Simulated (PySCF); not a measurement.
Isomers of C6H12F2OSi, mass 166.063 u with the commonest isotopes. The calculation used PBE0/pcSseg-1 in PySCF (dipole) on a GFN2-xTB geometry, gas phase. One conformer each, none proved a minimum here; rigid rotors.

Task: Order these by rotational constant A, smallest first.
A. `[F:1][CH2:2][C@@H:3]1[CH2:4][C@H:5]([F:6])[O:7][CH2:8][CH2:9][SiH2:10]1` with F1–C2–C3–C4 70°, C2–C3–C4–C5 -172°, C3–C4–C5–F6 -171°, C4–C5–O7–C8 -127°, C5–O7–C8–C9 76°
B. `[CH3:1][O:2][C:3]1([CH2:4][CH:5]([F:6])[F:7])[CH2:8][SiH2:9][CH2:10]1` with C1–O2–C3–C4 -63°, O2–C3–C4–C5 -53°, C3–C4–C5–F6 147°, O2–C3–C8–Si9 128°, C3–C8–Si9–C10 -11°, C8–Si9–C10–C3 11°, O2–C3–C10–Si9 -133°
C. `[F:1][SiH2:2][C@@H:3]1[CH2:4][CH2:5][CH2:6][O:7][C@@H:8]([F:9])[CH2:10]1` with F1–Si2–C3–C4 180°, Si2–C3–C4–C5 -59°, C3–C4–C5–C6 -53°, C4–C5–C6–O7 71°, C5–C6–O7–C8 -96°

Result: C (1447 MHz), A (1510 MHz), B (1550 MHz).

Task: Order these by radius of gyration √(Σ m r²/M), largest first.
A. `[F:1][SiH2:2][C@@H:3]1[CH2:4][CH2:5][CH2:6][O:7][C@@H:8]([F:9])[CH2:10]1` with F1–Si2–C3–C4 180°, Si2–C3–C4–C5 -59°, C3–C4–C5–C6 -53°, C4–C5–C6–O7 71°, C5–C6–O7–C8 -96°
B. `[CH3:1][O:2][C:3]1([CH2:4][CH:5]([F:6])[F:7])[CH2:8][SiH2:9][CH2:10]1` with C1–O2–C3–C4 -63°, O2–C3–C4–C5 -53°, C3–C4–C5–F6 147°, O2–C3–C8–Si9 128°, C3–C8–Si9–C10 -11°, C8–Si9–C10–C3 11°, O2–C3–C10–Si9 -133°
C. `[F:1][CH2:2][C@@H:3]1[CH2:4][C@H:5]([F:6])[O:7][CH2:8][CH2:9][SiH2:10]1` with F1–C2–C3–C4 70°, C2–C3–C4–C5 -172°, C3–C4–C5–F6 -171°, C4–C5–O7–C8 -127°, C5–O7–C8–C9 76°

Result: B (2.326 Å), C (2.248 Å), A (2.165 Å).

Task: Order these by rotational constant C, largest first.
A. `[CH3:1][O:2][C:3]1([CH2:4][CH:5]([F:6])[F:7])[CH2:8][SiH2:9][CH2:10]1` with C1–O2–C3–C4 -63°, O2–C3–C4–C5 -53°, C3–C4–C5–F6 147°, O2–C3–C8–Si9 128°, C3–C8–Si9–C10 -11°, C8–Si9–C10–C3 11°, O2–C3–C10–Si9 -133°
B. `[F:1][CH2:2][C@@H:3]1[CH2:4][C@H:5]([F:6])[O:7][CH2:8][CH2:9][SiH2:10]1` with F1–C2–C3–C4 70°, C2–C3–C4–C5 -172°, C3–C4–C5–F6 -171°, C4–C5–O7–C8 -127°, C5–O7–C8–C9 76°
C. `[F:1][SiH2:2][C@@H:3]1[CH2:4][CH2:5][CH2:6][O:7][C@@H:8]([F:9])[CH2:10]1` with F1–Si2–C3–C4 180°, Si2–C3–C4–C5 -59°, C3–C4–C5–C6 -53°, C4–C5–C6–O7 71°, C5–C6–O7–C8 -96°

Result: C (737.0 MHz), B (640.6 MHz), A (608.3 MHz).

```
                       SMILES  point group  Ia (u·Å²)  Ib (u·Å²)  Ic (u·Å²)      κ  μa (D)  μb (D)  μc (D)
F[SiH2][C@@H]1CCCO[C@@H](F)C1           C1     349.15     522.07     685.68  -0.35    0.15    3.11    0.98
        COC1(CC(F)F)C[SiH2]C1           C1     326.02     639.38     830.77  -0.61    2.05    1.53    0.88
 FC[C@@H]1C[C@H](F)OCC[SiH2]1           C1     334.74     554.32     788.86  -0.38    0.33    1.53    2.95
```

Time and hardware: 3 timed runs behind this (PBE0/pcSseg-1 NMR shielding; inputs of 22 atoms) needed 2.6 to 3.1 min of wall time each, on one thread of Intel Xeon at 2.5 GHz. The hosts were shared with other jobs.
